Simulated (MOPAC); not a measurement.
MOPAC input (AM1):

```
AM1 FORCE THERMO(298,298) PRECISE LET UHF MS=0.5 GEO-OK AUX(PRECISION=9) THREADS=1
IPb

Pb    0.00000000 1    0.00000000 1   -0.91107806 1
I     0.00000000 1    0.00000000 1    1.51924846 1
```

From the last part of the output:

```
     I    2   0.958839   0.958880

          HEAT OF FORMATION =      38.009806 KCALS/MOLE

          ZERO POINT ENERGY       0.206 KCAL/MOL

           NORMAL COORDINATE ANALYSIS (Total motion = 1 Angstrom)

   Root No.       1

                 1 Sig

                 143.8

           1   -0.3798
           2   -0.0000
           3    0.0000
           4    0.6202
           5   -0.0000
           6   -0.0000

           MASS-WEIGHTED COORDINATE ANALYSIS (NORMAL COORDINATES)

   Root No.       1

                 1 Sig

                 143.8

           1   -0.6163
           2   -0.0000
           3    0.0000
           4    0.7875
           5   -0.0000
           6   -0.0000

          DESCRIPTION OF VIBRATIONS

 VIBRATION          1    1Sig        ATOM PAIR     ENERGY CONTRIBUTION    RADIAL
 FREQUENCY           143.80         Pb1 -- I 2        +100.0% (100.0%)    100.0%
 TRANSITION DIPOLE   2.1674
 TRAVEL (Ang.)       0.0772
 REDUCED MASS       78.7018
 EFFECTIVE MASS    155.0969
 FORCE CONSTANT      0.9588

      SYMMETRY NUMBER FOR POINT-GROUP C*v =  1

          SYSTEM IS A GROUND STATE

 IPb

          MOLECULE IS LINEAR

          THERE ARE  1 GENUINE VIBRATIONS IN THIS SYSTEM
          THIS THERMODYNAMICS CALCULATION IS LIMITED TO
          MOLECULES WHICH HAVE NO INTERNAL ROTATIONS

                    CALCULATED THERMODYNAMIC PROPERTIES
                                          *
   TEMP. (K)   PARTITION FUNCTION   H.O.F.    ENTHALPY  HEAT CAPACITY ENTROPY
                                   KCAL/MOL   CAL/MOLE    CAL/K/MOL  CAL/K/MOL

 298.00  VIB.     0.1998D+01                   410.2143     1.9093     2.7517
         ROT.     0.5711D+04                   592.1869     1.9872    19.1769
         INT.     0.1141D+05                  1002.4012     3.8965    21.9287
         TRA.     0.5904D+28                  1480.4672     4.9680    43.3115
         TOT.                       38.010    2482.8683     8.8645    65.2402

   *: NOTE: HEATS OF FORMATION ARE RELATIVE TO THE
            ELEMENTS IN THEIR STANDARD STATE AT 298K
              (=  Standard Enthalpy of Formation).

            Hvib:  Zero-point energy is not included.
                   frequencies of less than zero cm-1 are not included.
            Hrot = (3/2)RT
            Htra = (3/2)RT + pV = (5/2)RT

            Heat capacity is Cp, not Cv

          For more information, see: HTTP://OpenMOPAC.net/Manual/thermochemistry.html

           FORCE CONSTANT IN CARTESIAN COORDINATES (Millidynes/A)

    ATOM   CHEMICAL       X               Y               Z
   NUMBER   SYMBOL  FORCE CONSTANT  FORCE CONSTANT  FORCE CONSTANT

      1      Pb        0.958839        0.000347        0.000347
      2       I        0.958839        0.000347        0.000347

 **********************
 *                    *
 * JOB ENDED NORMALLY *
 *                    *
 **********************

 == MOPAC DONE ==
```
